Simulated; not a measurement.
Reaction (ligand exchange at a B–N bond): `C=NB(C)F` + NH₃ → `CB(N)F` + `C=N`

Computed with an electronic-structure code on PBE0-D4/def2-TZVP structures; ΔE is electronic, products minus reactants. CBS: MP2 limit from def2 TZ/QZ plus the TZ coupled-cluster correction, frozen cores. This one scheme is used for every species. DFT in def2-TZVPP. One conformer a species, not always the lowest.

(1) Is it downhill or uphill in electronic energy at CCSD(T)/CBS, and by how much? (An estimate is asked.)

(2) What do these levels give: r2SCAN0-D4, B2PLYP, PBE, revPBE, CAM-B3LYP, SCS-MP2/def2-TZVPP? (An estimate is asked.)

(3) What do rigid-rotor, harmonic-oscillator terms from PBE0-D4/def2-TZVP frequencies (298.15 K, 1 bar) make of the CCSD(T)/CBS value? (Estimate.)

Largest T1 diagnostic among the species: 0.013.

## Answers

(1) The calculation gave: Downhill: ΔE = -45.7 kJ/mol.

(2) Computed: r2SCAN0-D4 -42.7, B2PLYP -43.5, PBE -36.6, revPBE -36.9, CAM-B3LYP -43.9, SCS-MP2/def2-TZVPP -47.2 kJ/mol.

(3) Computed: ΔZPE = +5.5 kJ/mol, ΔH = -43.1 kJ/mol, ΔS = 3 J/(mol·K), ΔG = -43.8 kJ/mol.

From r2SCAN to r2SCAN0 (25 % exact exchange), in def2-TZVPP and without D4, ΔE moves by −3.5 kJ/mol. Leaving LDA and LC-ωPBE aside and taking each functional with its dispersion term where it has one, the values, not all of them listed here, spread over 10.9 kJ/mol, from ωB97X-V to BLYP-D4.

Wall times of runs on species here (4 to 10 atoms): BLYP-D4/def2-TZVPP single point (4 runs), 0.46 to 2.3 s each; PBE0-D4/def2-TZVPP single point (4 runs), 0.46 to 2.8 s each; wB97X-V/def2-TZVPP single point (4 runs), 1.9 to 7 s each; PBE0-D4/def2-TZVP vibrational analysis (4 runs), 7.5 s to 2.3 min each. They ran on 2 threads of AMD EPYC 7B13 or AMD EPYC 7R13 (where recorded). Some hosts were shared, and the program was a development build.
